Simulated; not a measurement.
The numbers below are computed, except where a source is named.
Q: Fr3+, configuration [Hg] 6p4 (the NIST ground configuration). Code: a radial shooting solver on a logarithmic mesh with Libxc functionals. Model: scalar-relativistic Kohn-Sham, LB94 model potential, spin-polarised, spherical densities, finite nucleus; open shells are filled with parallel spins first (spin-orbit coupling, left out, can overturn this in heavy ions); Fermi nuclear charge, rms radius 5.6951 fm. Some entries of the table are withheld. Estimate them.

orbital,occ.,eigenvalue (hartree),<r^2> (bohr^2),r(max) (bohr)
1s up,1,-3735.940,0.0003048,0.008947
1s down,1,-3735.939,0.0003048,0.008947
2s up,1,-685.2877,0.004585,0.05248
2s down,1,-685.2862,0.004585,0.05248
2p up,3,-579.9589,0.003991,0.04422
2p down,3,-579.9568,0.003991,0.04422
3s up,1,-170.3011,0.02939,0.1482
3s down,1,-170.2995,0.02939,0.1482
3p up,3,-140.6038,0.03090,0.1496
3p down,3,-140.6021,0.03090,0.1496
3d up,5,-112.4949,0.02564,0.1220
3d down,5,-112.4936,0.02564,0.1220
4s up,1,-42.19382,0.1385,0.3318
4s down,1,-42.19183,0.1385,0.3318
4p up,3,-32.51000,0.1598,0.3522
4p down,3,-32.50851,0.1598,0.3522
4d up,5,-21.96368,0.1762,0.3566
4d down,5,-21.96257,0.1762,0.3566
4f up,7,-10.50667,0.1848,0.3140
4f down,7,-10.50549,0.1848,0.3140
5s up,1,-9.51000,0.6232,0.7007
5s down,1,-9.50606,0.6239,0.7006
5p up,3,-6.61148,0.8003,0.7804
5p down,3,-6.61016,0.8024,0.7806
5d down,5,-3.43639,1.197,(1)
5d up,5,-3.42986,1.193,(2)
6s down,1,-2.27498,(3),1.535
6s up,1,-2.26382,(4),1.541
6p up,3,-1.59324,4.766,(5)
6p down,1,-1.58837,4.660,(6)

A: 
(1) 5d down r(max) (bohr): 0.9070
(2) 5d up r(max) (bohr): 0.9054
(3) 6s down <r^2> (bohr^2): 3.140
(4) 6s up <r^2> (bohr^2): 3.193
(5) 6p up r(max) (bohr): 1.858
(6) 6p down r(max) (bohr): 1.838

Timing: the run behind this needed 0.38 s (wall time) on one thread (processor not recorded).
